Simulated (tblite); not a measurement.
Parent: `[CH3:1][c:2]1[n:3][n:4][c:5]([CH:6]2[CH2:7][CH2:8]2)[o:9]1` with N4–C5–C6–C7 -146°, C6H8N2O.

Computed geometry: GFN2-xTB, gas phase. One conformer each, not checked by frequencies here.

| coordinate of the parent | value |
| --- | --- |
| C1–C2 | 1.477 Å |
| C2–N3 | 1.289 Å |
| N3–N4 | 1.352 Å |
| N4–C5 | 1.294 Å |
| C5–C6 | 1.455 Å |
| C6–C7 | 1.508 Å |
| C7–C8 | 1.490 Å |
| C5–O9 | 1.356 Å |
| C2–O9 | 1.358 Å |
| C6–C8 | 1.508 Å |
| C1–C2–N3 | 127.8° |
| C1–C2–O9 | 120.6° |
| N3–C2–O9 | 111.6° |
| C2–N3–N4 | 107.4° |
| N3–N4–C5 | 107.1° |
| N4–C5–C6 | 126.8° |
| N4–C5–O9 | 111.6° |
| C6–C5–O9 | 121.6° |
| C5–C6–C7 | 119.3° |
| C5–C6–C8 | 119.2° |
| C7–C6–C8 | 59.2° |
| C6–C7–C8 | 60.4° |
| C6–C8–C7 | 60.4° |
| C2–O9–C5 | 102.4° |

Q: How does the shared frame change in `[Cl:1][c:2]1[n:3][n:4][c:5]([CH:6]2[CH2:7][CH2:8]2)[o:9]1` with N4–C5–C6–C7 -146°, C5H5ClN2O? Atoms pair as C2 = C2, N3 = N3, N4 = N4, C5 = C5, C6 = C6, C7 = C7, C8 = C8, O9 = O9 (parent first).

A: 
```tsv
parent	relative	value in the relative	change
C2–N3	C2–N3	1.289 Å	0.000
N3–N4	N3–N4	1.348 Å	-0.004
N4–C5	N4–C5	1.295 Å	+0.001
C5–C6	C5–C6	1.452 Å	-0.003
C6–C7	C6–C7	1.510 Å	+0.002
C7–C8	C7–C8	1.488 Å	-0.002
C5–O9	C5–O9	1.360 Å	+0.004
C2–O9	C2–O9	1.353 Å	-0.005
C6–C8	C6–C8	1.510 Å	+0.002
N3–C2–O9	N3–C2–O9	112.8°	+1.2
C2–N3–N4	C2–N3–N4	106.4°	-1.0
N3–N4–C5	N3–N4–C5	107.6°	+0.5
N4–C5–C6	N4–C5–C6	126.9°	+0.1
N4–C5–O9	N4–C5–O9	111.5°	-0.1
C6–C5–O9	C6–C5–O9	121.6°	0.0
C5–C6–C7	C5–C6–C7	119.1°	-0.2
C5–C6–C8	C5–C6–C8	119.1°	-0.1
C7–C6–C8	C7–C6–C8	59.0°	-0.2
C6–C7–C8	C6–C7–C8	60.5°	+0.1
C6–C8–C7	C6–C8–C7	60.5°	+0.1
C2–O9–C5	C2–O9–C5	101.7°	-0.7
```

Of the parent's bonds, N3–N4, C5–O9 and C2–O9 change most and about equally (-0.005 to +0.004 Å). Bonds of the relative outside the shared frame: Cl1–C2 1.676 Å. Point group Cs → Cs.

Q: How does the shared frame change in `[CH3:1][c:2]1[n:3][n:4][c:5]([CH:6]([CH3:7])[CH3:8])[o:9]1` with N4–C5–C6–C7 -61°, C6H10N2O? Atoms pair as C1 = C1, C2 = C2, N3 = N3, N4 = N4, C5 = C5, O9 = O9 (parent first).

A: 
```json
{"parent": "C1–C2", "relative": "C1–C2", "value in the relative": "1.477 Å", "change": "0.000"}
{"parent": "C2–N3", "relative": "C2–N3", "value in the relative": "1.290 Å", "change": "+0.001"}
{"parent": "N3–N4", "relative": "N3–N4", "value in the relative": "1.351 Å", "change": "-0.001"}
{"parent": "N4–C5", "relative": "N4–C5", "value in the relative": "1.291 Å", "change": "-0.003"}
{"parent": "C5–O9", "relative": "C5–O9", "value in the relative": "1.354 Å", "change": "-0.002"}
{"parent": "C2–O9", "relative": "C2–O9", "value in the relative": "1.357 Å", "change": "-0.001"}
{"parent": "C1–C2–N3", "relative": "C1–C2–N3", "value in the relative": "127.6°", "change": "-0.2"}
{"parent": "C1–C2–O9", "relative": "C1–C2–O9", "value in the relative": "121.0°", "change": "+0.4"}
{"parent": "N3–C2–O9", "relative": "N3–C2–O9", "value in the relative": "111.4°", "change": "-0.2"}
{"parent": "C2–N3–N4", "relative": "C2–N3–N4", "value in the relative": "107.3°", "change": "-0.1"}
{"parent": "N3–N4–C5", "relative": "N3–N4–C5", "value in the relative": "107.2°", "change": "+0.1"}
{"parent": "N4–C5–O9", "relative": "N4–C5–O9", "value in the relative": "111.5°", "change": "-0.1"}
{"parent": "C2–O9–C5", "relative": "C2–O9–C5", "value in the relative": "102.6°", "change": "+0.2"}
```

No shared bond changes by more than 0.004 Å. Bonds of the relative outside the shared frame: C5–C6 1.487, C6–C7 1.530, C6–C8 1.530 Å. Point group Cs → Cs.

Q: How does the shared frame change in `[CH3:1][c:2]1[n:3][n:4][c:5]([C:6]([CH3:7])([CH3:8])[CH3:9])[o:10]1`, C7H12N2O? Atoms pair as C1 = C1, C2 = C2, N3 = N3, N4 = N4, C5 = C5, O9 = O10 (parent first).

A: 
```json
{"parent": "C1–C2", "relative": "C1–C2", "value in the relative": "1.477 Å", "change": "0.000"}
{"parent": "C2–N3", "relative": "C2–N3", "value in the relative": "1.290 Å", "change": "+0.001"}
{"parent": "N3–N4", "relative": "N3–N4", "value in the relative": "1.352 Å", "change": "0.000"}
{"parent": "N4–C5", "relative": "N4–C5", "value in the relative": "1.290 Å", "change": "-0.004"}
{"parent": "C5–O9", "relative": "C5–O10", "value in the relative": "1.355 Å", "change": "-0.001"}
{"parent": "C2–O9", "relative": "C2–O10", "value in the relative": "1.355 Å", "change": "-0.003"}
{"parent": "C1–C2–N3", "relative": "C1–C2–N3", "value in the relative": "127.9°", "change": "+0.1"}
{"parent": "C1–C2–O9", "relative": "C1–C2–O10", "value in the relative": "120.5°", "change": "-0.1"}
{"parent": "N3–C2–O9", "relative": "N3–C2–O10", "value in the relative": "111.6°", "change": "0.0"}
{"parent": "C2–N3–N4", "relative": "C2–N3–N4", "value in the relative": "107.2°", "change": "-0.2"}
{"parent": "N3–N4–C5", "relative": "N3–N4–C5", "value in the relative": "107.2°", "change": "+0.1"}
{"parent": "N4–C5–O9", "relative": "N4–C5–O10", "value in the relative": "111.5°", "change": "-0.1"}
{"parent": "C2–O9–C5", "relative": "C2–O10–C5", "value in the relative": "102.6°", "change": "+0.2"}
```

Of the parent's bonds, N4–C5 and C2–O9 change most and about equally (-0.004 to -0.003 Å). Bonds of the relative outside the shared frame: C5–C6 1.491, C6–C7 1.527, C6–C8 1.534, C6–C9 1.534 Å. Point group Cs → Cs.
